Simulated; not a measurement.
Reactions of `BC1BOCO1`.

Calculated with an electronic-structure code (gas phase, PBE0-D4/def2-TZVP geometries, no zero-point term in ΔE). CCSD(T)/CBS adds triple-zeta CCSD(T) − MP2 to the extrapolated MP2 energy (def2 sets, frozen cores). This one scheme is used for every species. DFT in def2-TZVPP. For As outer-core shells are correlated without core-valence functions, which leaves a few kJ/mol of doubt a bond. Scalar relativity is left out up to krypton. Each species was taken in one conformer, which may not be the lowest.

```json
{"reaction": "`BC1BOCO1` + `N[SiH](F)F` → `BN[SiH](F)F` + `B1COCO1`", "r2SCAN-D4 (kcal/mol)": "-26.6", "ωB97M-V (kcal/mol)": "-27.3", "PBE-D4 (kcal/mol)": "-26.5", "CCSD(T)/CBS(def2) (kcal/mol)": "-27.5"}
{"reaction": "`BC1BOCO1` + `OC[AsH2]` → `B[AsH]CO` + `B1COCO1`", "r2SCAN-D4 (kcal/mol)": "-0.9", "ωB97M-V (kcal/mol)": "-0.4", "PBE-D4 (kcal/mol)": "-0.8", "CCSD(T)/CBS(def2) (kcal/mol)": "-2.2"}
{"reaction": "`BC1BOCO1` + `[SiH3][SiH2]Cl` → `B[SiH]([SiH3])Cl` + `B1COCO1`", "r2SCAN-D4 (kcal/mol)": "8.1", "ωB97M-V (kcal/mol)": "9.1", "PBE-D4 (kcal/mol)": "7.1", "CCSD(T)/CBS(def2) (kcal/mol)": "8.0"}
{"reaction": "`BC1BOCO1` + `C1C[SiH2]1` → `BC1C[SiH2]1` + `B1COCO1`", "r2SCAN-D4 (kcal/mol)": "-11.4", "ωB97M-V (kcal/mol)": "-10.8", "PBE-D4 (kcal/mol)": "-12.1", "CCSD(T)/CBS(def2) (kcal/mol)": "-11.3"}
{"reaction": "`BC1BOCO1` + `C=C=N` → `BN=C=C` + `B1COCO1`", "r2SCAN-D4 (kcal/mol)": "-26.8", "ωB97M-V (kcal/mol)": "-24.5", "PBE-D4 (kcal/mol)": "-27.1", "CCSD(T)/CBS(def2) (kcal/mol)": "-25.0"}
{"reaction": "`BC1BOCO1` + `CCNC(C)(C)C` → `BN(CC)C(C)(C)C` + `B1COCO1`", "r2SCAN-D4 (kcal/mol)": "-31.0", "ωB97M-V (kcal/mol)": "-31.5", "PBE-D4 (kcal/mol)": "-31.2", "CCSD(T)/CBS(def2) (kcal/mol)": "-32.4"}
```

Largest T1 diagnostic: 0.017, for `BN=C=C`.

Wall times of runs on species here (6 to 24 atoms): PBE-D4/def2-TZVPP single point (14 runs), 0.6 to 4.6 s each on 2 to 4 threads, plus one NVIDIA H100 GPU for 2 of the runs; PBE0-D4/def2-TZVP vibrational analysis (11 runs), 15 s to 3.2 min each on 2 to 4 threads. They ran on various AMD EPYC, Arm Neoverse and Intel Xeon processors (where recorded). Some hosts and some GPUs were shared with other jobs. The program was a development build.
